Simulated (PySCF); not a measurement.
PySCF was given this input:
```python
from pyscf import gto, scf, solvent

mol = gto.M(
    atom='''
N    -0.00000000   -0.00000000   -0.98877073
P     0.00000000    0.00000000    0.46142634
''',
    basis='aug-cc-pvdz',
    charge=1,
    spin=1,
    verbose=3,
)

mf = scf.UHF(mol)
mf = mf.PCM()
mf.with_solvent.method = 'IEF-PCM'
mf.with_solvent.eps = 19.264
mf.with_solvent.vdw_scale = 1.0
mf.kernel()
```

Problem. Give the number of basis functions at the level HF/aug-cc-pVDZ, IEF-PCM(2-propanol) (PySCF).

Solution. 50

Problem. What <S^2> does HF/aug-cc-pVDZ, IEF-PCM(2-propanol) give?

Solution. 1.208

Problem. Estimate the total energy that HF/aug-cc-pVDZ, IEF-PCM(2-propanol) returns for this input.

Solution. -394.9076 Eh

Problem. What Mulliken (on the basis functions themselves) charges in atom order does HF/aug-cc-pVDZ, IEF-PCM(2-propanol) give?

Solution. N1 -0.18, P2 1.18

Problem. Give the nuclear repulsion energy at the level HF/aug-cc-pVDZ, IEF-PCM(2-propanol).

Solution. 38.3145 Eh

Problem. Give the HOMO energy at the level HF/aug-cc-pVDZ, IEF-PCM(2-propanol).

Solution. -13.62 eV

These values belong to the state on which the SCF converged, which isn't shown to be the lowest.
